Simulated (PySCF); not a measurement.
Spin states and ions at one geometry of Ra(MeCOO)2

PySCF 2.14.0, RKS TPSS, Ra CRENBL with ECP78, O def2-SVP, C def2-SVP, H def2-SVP; non-relativistic Hamiltonian with scalar-relativistic core potentials where named; density fitting; no spin-orbit coupling; singlets restricted, open shells unrestricted. The geometry is relaxed for charge 0, singlet, vacuum:

```xyz
15

Ra    0.0083    0.0000    0.0000
O     0.7854    0.7956    2.4516
O    -0.8027   -0.7983    2.4398
C    -0.0126   -0.0026    3.0566
C     0.0014   -0.0140    4.5801
H    -0.8494   -0.5862    4.9793
H     0.9435   -0.4771    4.9252
H    -0.0115    1.0197    4.9642
O     0.7854   -0.7956   -2.4516
O    -0.8027    0.7983   -2.4398
C    -0.0126    0.0026   -3.0566
C     0.0014    0.0140   -4.5801
H    -0.8494    0.5862   -4.9793
H     0.9435    0.4771   -4.9252
H    -0.0115   -1.0197   -4.9642
```

Energies count from the relaxed state; an electron taken off or put on is at rest in vacuum. Charges and spins are Mulliken's.

Question: Order these states by energy, lowest first.
A. charge 0, triplet, vacuum
B. charge -1, doublet, vacuum
C. charge 0, singlet, vacuum
D. charge +1, doublet, vacuum

Answer: B (-0.05 eV), C (0.00 eV), A (4.25 eV), D (7.96 eV).

Question: How do charge and spin on the first atom follow?

Answer: 
| state | spin squared | charge on Ra1 (e) | spin on Ra1 (e) | dipole about the centre of mass (D) |
| --- | --- | --- | --- | --- |
| charge 0, singlet, vacuum | 0.00 | 1.19 | 0.00 | 0.23 |
| charge 0, triplet, vacuum | 2.00 | 0.49 | 1.02 | 0.01 |
| charge +1, doublet, vacuum | 0.75 | 1.39 | 0.03 | 0.23 |
| charge -1, doublet, vacuum | 0.75 | 0.27 | 0.97 | 0.13 |

With an electron taken off (doublet) the charges change, summed by element, by Ra +0.20 e, O +0.41 e, C +0.05 e, H +0.34 e. The vertical ionisation energy is 7.96 eV, against −ε(HOMO) = 5.52 eV of the relaxed state. The level lies 2.4 eV too high, as is usual for semilocal functionals and global hybrids, which keep a self-interaction error.

With an electron put on (doublet) the charges change, summed by element, by Ra -0.92 e, O +0.06 e, C +0.00 e, H -0.15 e. The vertical electron affinity is 0.05 eV, against −ε(LUMO) = 1.61 eV of the relaxed state. The basis has no diffuse functions, which an added electron needs. The added electron's level lies above zero.

Open shells may have lower solutions than those found.

No frequency check is given that shows the relaxed geometry to be a minimum.

Cost: 5 timed runs behind this (inputs of 15 atoms) took 10 to 78 s of wall time each (median 25 s), on 4 threads of Intel Xeon Platinum 8488C (Sapphire Rapids). The hosts were shared with other jobs.
